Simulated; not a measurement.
The gradient vanishes at this geometry of [YCl3]+ (point group Cs).

```xyz
4

Y      0.3749    -0.0279    -1.3637
Cl     1.8913    -0.4861     0.6404
Cl    -0.6897    -0.7575     1.0717
Cl    -1.5765     1.2716    -0.3483
```
Charge +1, spin multiplicity 4.

A frequency calculation with r2SCAN/def2-TZVP with def2 ECPs, unrestricted as run follows. What does it show?

Minimum. Harmonic wavenumbers (cm⁻¹): 53, 122, 198, 220, 281, 305. At this level the state lies 91.0 kcal/mol above the end found at multiplicity 2. At this point <S²> = 3.76. Spin–orbit coupling is left out, which matters for heavy atoms.
